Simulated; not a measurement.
Geometry optimisation, RKS BLYP/6-31G*.

Input file:

```yaml
crystal:
  periodic: [false, false, false]
  atoms:
    - { symbol: C, position_ang: [0.02911, 0.1345, -1.42972] }
    - { symbol: Si, position_ang: [-0.20208, -0.76741, 0.19132] }
    - { symbol: C, position_ang: [0.06779, 0.2267, 1.76573] }
    - { symbol: S, position_ang: [0.47772, 1.80391, 1.70025] }
    - { symbol: H, position_ang: [-0.1513, -0.50824, -2.29444] }
    - { symbol: H, position_ang: [-0.64985, 0.98762, -1.50646] }
    - { symbol: H, position_ang: [1.04399, 0.52993, -1.52013] }
    - { symbol: H, position_ang: [-0.56931, -2.16582, 0.35118] }
    - { symbol: H, position_ang: [-0.04607, -0.24118, 2.74226] }
total_charge: 1
basis:
  gaussian: { orbitals: "6-31G*" }
hamiltonian:
  xc: blyp
relax:
  f_tol: 0.02
  max_steps: 50
```

Run as:

```bash
$ dft run input.yaml --threads 1 --pin off --max-ram 2048MiB --backend cpu --events-out ev --progress --plain --runs-dir out
```

Where does it end, and by what steps?

The run converged. After 25 steps the energy has fallen by 0.808 eV; H8 moved furthest, 1.39 Å. Joined: Si2–S4 (3.06 → 2.30 Å).

```json
{"step": "0", "energy less start (eV)": "0.0000", "largest force component (eV/Å)": "1.299", "accepted": "yes"}
{"step": "1", "energy less start (eV)": "-0.0620", "largest force component (eV/Å)": "0.341", "accepted": "yes"}
{"step": "2", "energy less start (eV)": "-0.0673", "largest force component (eV/Å)": "0.164", "accepted": "yes"}
{"step": "3", "energy less start (eV)": "-0.0688", "largest force component (eV/Å)": "0.125", "accepted": "yes"}
{"step": "4", "energy less start (eV)": "-0.0695", "largest force component (eV/Å)": "0.096", "accepted": "yes"}
{"step": "5", "energy less start (eV)": "-0.0706", "largest force component (eV/Å)": "0.051", "accepted": "yes"}
{"step": "6", "energy less start (eV)": "-0.0707", "largest force component (eV/Å)": "0.027", "accepted": "yes"}
{"step": "7", "energy less start (eV)": "-0.0708", "largest force component (eV/Å)": "0.021", "accepted": "yes"}
{"step": "8", "energy less start (eV)": "-0.0710", "largest force component (eV/Å)": "0.081", "accepted": "yes"}
{"step": "9", "energy less start (eV)": "-0.0716", "largest force component (eV/Å)": "0.143", "accepted": "yes"}
{"step": "10", "energy less start (eV)": "-0.0730", "largest force component (eV/Å)": "0.219", "accepted": "yes"}
{"step": "11", "energy less start (eV)": "-0.0755", "largest force component (eV/Å)": "0.289", "accepted": "yes"}
{"step": "12", "energy less start (eV)": "-0.0789", "largest force component (eV/Å)": "0.350", "accepted": "yes"}
{"step": "13", "energy less start (eV)": "-0.0835", "largest force component (eV/Å)": "0.399", "accepted": "yes"}
{"step": "14", "energy less start (eV)": "-0.0897", "largest force component (eV/Å)": "0.446", "accepted": "yes"}
{"step": "15", "energy less start (eV)": "-0.1135", "largest force component (eV/Å)": "0.951", "accepted": "yes"}
{"step": "16", "energy less start (eV)": "-0.1483", "largest force component (eV/Å)": "1.224", "accepted": "yes"}
{"step": "17", "energy less start (eV)": "-0.2594", "largest force component (eV/Å)": "1.096", "accepted": "yes"}
{"step": "18", "energy less start (eV)": "-0.4319", "largest force component (eV/Å)": "0.885", "accepted": "yes"}
{"step": "19", "energy less start (eV)": "-0.6367", "largest force component (eV/Å)": "0.790", "accepted": "yes"}
{"step": "20", "energy less start (eV)": "-0.7617", "largest force component (eV/Å)": "0.603", "accepted": "yes"}
{"step": "21", "energy less start (eV)": "-0.7836", "largest force component (eV/Å)": "0.458", "accepted": "yes"}
{"step": "22", "energy less start (eV)": "-0.7623", "largest force component (eV/Å)": "0.401", "accepted": "no"}
{"step": "23", "energy less start (eV)": "-0.8049", "largest force component (eV/Å)": "0.265", "accepted": "yes"}
{"step": "24", "energy less start (eV)": "-0.8078", "largest force component (eV/Å)": "0.068", "accepted": "yes"}
{"step": "25", "energy less start (eV)": "-0.8083", "largest force component (eV/Å)": "0.014", "accepted": "yes"}
```

```xyz
9
Properties=species:S:1:pos:R:3
C -0.104 0.191 -1.441
Si 0.259 -0.554 0.230
C -0.383 0.184 1.809
S 1.161 0.801 1.858
H -0.799 -0.482 -1.976
H -0.565 1.187 -1.361
H 0.823 0.262 -2.035
H 0.795 -1.926 0.378
H -1.187 0.338 2.538
```

Whether the end is a true minimum wasn't checked by a vibrational analysis.

The run took 66 s on 1 thread of Arm Neoverse V2 (shared host), peak memory 0.12 GiB.
